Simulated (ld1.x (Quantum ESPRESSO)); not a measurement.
# platinum PAW: all-electron and pseudo phase curves

| Quantity | Value |
| --- | --- |
| Element | Pt |
| Generator | ld1.x (Quantum ESPRESSO) 7.5 |
| Type | PAW |
| Functional | PBEsol |
| Relativity | scalar-relativistic |
| Frozen core | [Kr] 4d10 4f14 |
| Valence charge | 18 |
| Reference configuration | 5s2 5p6 5d8 6s2 6p0 |
| Partial waves | 5s (bound): rcut 1.20, rcutus 1.40 bohr; 6s (bound): rcut 1.20, rcutus 1.40 bohr; 5p (bound): rcut 1.45, rcutus 1.80 bohr; 6p (bound, empty): rcut 1.45, rcutus 1.80 bohr; 5d (bound): rcut 1.55, rcutus 1.85 bohr; 5d channel at -0.25 Ry: rcut 1.55, rcutus 1.85 bohr; 5f channel at 0.4 Ry: rcut 1.10, rcutus 1.40 bohr; 5f channel at 1.6 Ry: rcut 1.10, rcutus 1.40 bohr |
| Local potential | all-electron potential smoothed inside 1.85 bohr (lloc = -1) |
| Core correction | Bessel-smoothed model core, default radius (core density twice the valence density) |
| Augmentation charge | BESSEL, radius 1.25 bohr |

The phase is arctan(r·u′/u) with u = r·R(r), unwrapped; energies in Ry, scanned from -10 to 5 Ry. A pole is an energy at which the radial function vanishes at the test radius. The pseudo phase is shifted by a multiple of π to meet the all-electron one at the reference energy, and phase errors are pseudo minus all-electron; the curves can meet again beyond the range given. Levels narrower than the energy grid can be missing from the lists of poles.

```
channel  radius (bohr)  reference energy (Ry)  poles, all-electron  poles, pseudo  unbroken range about the reference energy with phases within 0.05 rad  phase error 1 Ry above the reference energy (rad)
      s           1.99                  -0.48                -7.56          -7.56                                                        the whole range                                             +0.000
      p           1.99                  -0.08                -3.93    -3.94, 3.23                                                            -4.6 to 1.0                                             -0.035
      d           1.99                  -0.59                 0.78           0.78                                                        the whole range                                             -0.000
      f           1.99                   0.40                -5.35          -4.61                                                             above -4.6                                             +0.000
```

Note: ghost state, extra bound levels that the all-electron valence spectrum of the same l lacks: f at -60.5 eV (s, p not tested). A true bound ghost makes a file unfit for plane-wave use. Its overlap operator is not positive definite in a basis up to 400 Ry (lowest eigenvalue s -0.08, p -0.35), so the file is unfit for use: the generalised eigenproblem breaks down once the basis is large enough, and its test numbers describe a broken file.

Phases in the s channel:

```csv
E (Ry),all-electron,pseudo
-10.00,1.379,1.379
-9.52,1.367,1.367
-9.04,1.350,1.350
-8.56,1.318,1.318
-8.08,1.193,1.193
-7.60,-1.532,-1.532
-7.12,-1.704,-1.704
-6.64,-1.742,-1.742
-6.16,-1.765,-1.765
-5.68,-1.783,-1.783
-5.20,-1.801,-1.801
-4.72,-1.819,-1.819
-4.24,-1.840,-1.840
-3.76,-1.864,-1.864
-3.28,-1.893,-1.893
-2.80,-1.929,-1.929
-2.32,-1.976,-1.976
-1.84,-2.040,-2.039
-1.36,-2.132,-2.132
-0.88,-2.276,-2.276
-0.40,-2.518,-2.518
0.08,-2.928,-2.928
0.56,-3.476,-3.476
1.04,-3.922,-3.922
1.52,-4.190,-4.190
2.00,-4.349,-4.349
2.48,-4.450,-4.449
2.96,-4.519,-4.519
3.44,-4.569,-4.569
3.92,-4.608,-4.608
4.40,-4.640,-4.639
4.88,-4.666,-4.665
```

Run time: the calculation behind this took 3 s on one thread (processor not recorded).
